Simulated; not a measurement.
Input (B3LYP-D3(BJ)/def2-TZVP):

Input:
```yaml
crystal:
  periodic: [false, false, false]
  atoms:
    - {symbol: C, position_ang: [2.52807891, -0.21322138, 0.05457452]}
    - {symbol: C, position_ang: [1.14191583, -0.71084922, -0.19879955]}
    - {symbol: C, position_ang: [0.04559286, 0.02719077, -0.32140815]}
    - {symbol: C, position_ang: [0.04816866, 1.52839120, -0.21837333]}
    - {symbol: C, position_ang: [-1.29924990, -0.61104873, -0.54264301]}
    - {symbol: C, position_ang: [-2.16570833, -0.53015485, 0.71527563]}
    - {symbol: H, position_ang: [2.92061190, -0.65897829, 0.96882453]}
    - {symbol: H, position_ang: [3.18684893, -0.50933275, -0.76239813]}
    - {symbol: H, position_ang: [2.56031128, 0.86693244, 0.15503864]}
    - {symbol: H, position_ang: [1.06198776, -1.78749034, -0.28574400]}
    - {symbol: H, position_ang: [-0.92802514, 1.93139791, -0.47514855]}
    - {symbol: H, position_ang: [0.78312870, 1.96219606, -0.89442137]}
    - {symbol: H, position_ang: [0.29362591, 1.84680226, 0.79447517]}
    - {symbol: H, position_ang: [-1.81242795, -0.10511879, -1.36498738]}
    - {symbol: H, position_ang: [-1.17032514, -1.65898049, -0.82003563]}
    - {symbol: H, position_ang: [-2.32894256, 0.50465098, 1.00648154]}
    - {symbol: H, position_ang: [-1.67702978, -1.04489410, 1.53949499]}
    - {symbol: H, position_ang: [-3.13343914, -0.99531972, 0.54072614]}
basis:
  gaussian:
    orbitals: def2-TZVP
hamiltonian:
  xc: b3lyp
  dispersion: d3bj
relax: {f_tol: 0.002, max_steps: 150}
```

End of the output:

```
1.51 GiB of device memory are held for the factors and their scratch space
mean field: 1.57 GiB planned
mean field -6420.44912957 eV, -235.9471535751 hartree, gradient 2.1e-5 eV, S^2 0.000000; 0 other end points of the search recorded, 0 dependent functions left out
the calculation of the forces begins
reference -6420.44946234 eV, -235.9471658040 hartree; 24, 24 occupied and 234, 234 virtual orbitals, 1608 factors
relax step  24: F+E_penalty+E_count = -6421.09218747 eV  Δ(F+E_penalty+E_count) = -3.498e-6 eV  max|allowed force component| = 3.538e-3 eV/Å  Δτ_max = 0.0020 Å  (32 SCF iters, accepted)
these checks for a lower state are left out or cut short: starts, cluster_reference, orbital_swaps, neighbouring_geometries, increment
integrals: 0.20 GiB planned
1608 factors; their error is unknown
0.36 GiB of the device are held for the grids
1.51 GiB of device memory are held for the factors and their scratch space
mean field: 1.57 GiB planned
mean field -6420.44912506 eV, -235.9471534092 hartree, gradient 2.1e-5 eV, S^2 0.000000; 0 other end points of the search recorded, 0 dependent functions left out
the calculation of the forces begins
reference -6420.44945783 eV, -235.9471656382 hartree; 24, 24 occupied and 234, 234 virtual orbitals, 1608 factors
relax step  25: F+E_penalty+E_count = -6421.09218801 eV  Δ(F+E_penalty+E_count) = -5.417e-7 eV  max|allowed force component| = 8.986e-4 eV/Å  Δτ_max = 0.0007 Å  (32 SCF iters, accepted)
integrals: 0.20 GiB planned
1608 factors; their error is unknown
0.36 GiB of the device are held for the grids
1.51 GiB of device memory are held for the factors and their scratch space
mean field: 1.57 GiB planned
mean field evaluation 192: about -6420.4491 eV, gradient 2.0e-5 eV
mean field -6420.44912506 eV, -235.9471534092 hartree, gradient 2.1e-5 eV, S^2 0.000000; 1 other end points of the search recorded, 0 dependent functions left out
the calculation of the forces begins
reference -6420.44945783 eV, -235.9471656382 hartree; 24, 24 occupied and 234, 234 virtual orbitals, 1608 factors
Total energy: -6421.09252078 eV, -235.9707977657 hartree
Atom 0 at     2.588058    -0.232460    -0.077646 Å, force    -0.000015     0.000117    -0.000168 eV/Å
Atom 1 at     1.176403    -0.698001    -0.255609 Å, force     0.000381    -0.000604     0.000216 eV/Å
Atom 2 at     0.059556     0.032187    -0.285966 Å, force    -0.000899     0.000849    -0.000264 eV/Å
Atom 3 at     0.019561     1.529124    -0.149785 Å, force     0.000174    -0.000198     0.000332 eV/Å
Atom 4 at    -1.282682    -0.635412    -0.461857 Å, force     0.000251    -0.000175    -0.000102 eV/Å
Atom 5 at    -2.208440    -0.495002     0.752081 Å, force     0.000084    -0.000302     0.000109 eV/Å
Atom 6 at     3.032886    -0.680111     0.816455 Å, force    -0.000089    -0.000225     0.000046 eV/Å
Atom 7 at     3.209415    -0.543932    -0.922742 Å, force     0.000152     0.000011    -0.000095 eV/Å
Atom 8 at     2.673344     0.848503     0.018571 Å, force    -0.000034     0.000171    -0.000100 eV/Å
Atom 9 at     1.065347    -1.773618    -0.370933 Å, force     0.000040     0.000144     0.000222 eV/Å
Atom 10 at    -0.567864     1.968953    -0.961419 Å, force    -0.000058    -0.000136    -0.000114 eV/Å
Atom 11 at     1.007514     1.983202    -0.167004 Å, force     0.000154     0.000002     0.000061 eV/Å
Atom 12 at    -0.465339     1.827723     0.783661 Å, force     0.000111     0.000139    -0.000020 eV/Å
Atom 13 at    -1.784289    -0.206432    -1.337483 Å, force    -0.000067     0.000104    -0.000023 eV/Å
Atom 14 at    -1.130231    -1.695200    -0.676793 Å, force     0.000034     0.000014     0.000053 eV/Å
Atom 15 at    -2.449698     0.548862     0.958287 Å, force    -0.000119    -0.000157    -0.000087 eV/Å
Atom 16 at    -1.739383    -0.913381     1.644953 Å, force     0.000012     0.000088    -0.000116 eV/Å
Atom 17 at    -3.149035    -1.022831     0.584163 Å, force    -0.000111     0.000160     0.000050 eV/Å
Dipole moment:    -0.009201     0.034123     0.004414 e Å
```
